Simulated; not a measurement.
```xyz
13

C    -3.1708    0.3393    1.1339
C    -2.0324    0.2185    0.7243
Hf   -0.0001    0.0006    0.0009
C     0.5358    1.7340   -1.1859
C     0.8376    2.7021   -1.8568
C     0.1446   -1.7829   -1.2233
C     0.2275   -2.7796   -1.9148
C     1.3516   -0.1679    1.6878
C     2.1057   -0.2616    2.6369
H    -4.1702    0.4456    1.4934
H     1.1021    3.5527   -2.4449
H     0.2994   -3.6556   -2.5204
H     2.7690   -0.3452    3.4690
```

Total charge 0; spin multiplicity 1. Hf takes the def2 core potential.

Question: List the PBE0/def2-TZVPP orbital energies in eV (the Gaussian-basis code of the program). (An estimate is asked.)

Answer: the program gave: Occupied: -278.63, -278.63, -278.63, -278.63, -277.81, -277.81, -277.81, -277.81, -68.67, -36.87, -36.87, -36.87, -20.97, -20.91, -20.91, -20.91, -15.36, -15.25, -15.25, -15.25, -11.55, -10.41, -10.41, -10.41, -8.70, -8.69, -8.48, -8.48, -8.48, -8.16, -8.16, -8.16. Lowest empty: -2.39, -2.39, -1.49, -1.48, -1.48, 0.86, 1.26, 1.26.
